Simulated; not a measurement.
V3+, configuration [Ar] 3d2. Calculated with a radial shooting solver on a logarithmic mesh with Libxc functionals: non-relativistic Kohn-Sham, LDA (Slater exchange, Perdew-Zunger correlation), spin-polarised, spherical densities, point nucleus; open shells are filled with parallel spins first.

Local quantities along the radius. ELF = 1/(1 + alpha^2) is the electron localisation function; alpha = (tau - tau_W)/tau_unif compares the Pauli kinetic energy density with that of the uniform gas (summed over spins); 4 pi r^2 rho is in e/bohr; r v_xc is r times the local exchange-correlation potential of spin up (hartree bohr); s = |grad rho|/(2 (3 pi^2)^(1/3) rho^(4/3)) is the reduced gradient.

r (bohr),ELF,alpha,4 pi r^2 rho,r v_xc,s
0.003672,1.000,0.01489,1.165,-0.06935,0.3907
0.004781,1.000,0.01594,1.876,-0.08880,0.3972
0.006176,1.000,0.01738,2.937,-0.1123,0.4056
0.008042,1.000,0.01952,4.571,-0.1421,0.4170
0.01039,0.999,0.02260,6.849,-0.1772,0.4317
0.01353,0.999,0.02750,10.06,-0.2200,0.4520
0.01747,0.999,0.03522,14.01,-0.2678,0.4786
0.02275,0.998,0.04908,18.69,-0.3221,0.5156
0.02939,0.995,0.07439,23.11,-0.3768,0.5642
0.03827,0.984,0.1288,26.39,-0.4307,0.6310
0.04943,0.941,0.2502,27.19,-0.4746,0.7109
0.06437,0.764,0.5552,25.22,-0.5067,0.7849
0.08382,0.417,1.182,22.02,-0.5306,0.7593
0.1083,0.270,1.644,20.79,-0.5687,0.5395
0.141,0.419,1.177,23.59,-0.6495,0.3182
0.1821,0.704,0.6491,28.21,-0.7528,0.3219
0.2371,0.834,0.4459,29.07,-0.8343,0.4687
0.3063,0.790,0.5160,22.82,-0.8460,0.6950
0.3989,0.367,1.315,13.44,-0.7905,0.9097
0.5152,0.139,2.491,9.063,-0.7774,0.5348
0.6709,0.517,0.9664,10.44,-0.8993,0.2263
0.8667,0.815,0.4768,11.36,-1.013,0.4147
1.128,0.805,0.4921,8.252,-1.012,0.7263
1.458,0.607,0.8055,3.928,-0.8915,1.203
1.898,0.214,1.917,1.174,-0.6900,2.130
2.472,0.030,5.693,0.2290,-0.4709,4.073
3.193,0.003,18.24,0.03147,-0.2852,8.579
4.157,0.000,81.02,0.002364,-0.1416,23.16

On this mesh the ELF has minima near r = 0.11, 0.52 bohr, which separate the shells, and maxima near 0.27 (0.84), 0.99 (0.83).

Cost: the run behind this took 0.16 s of wall time on one thread (processor not recorded).
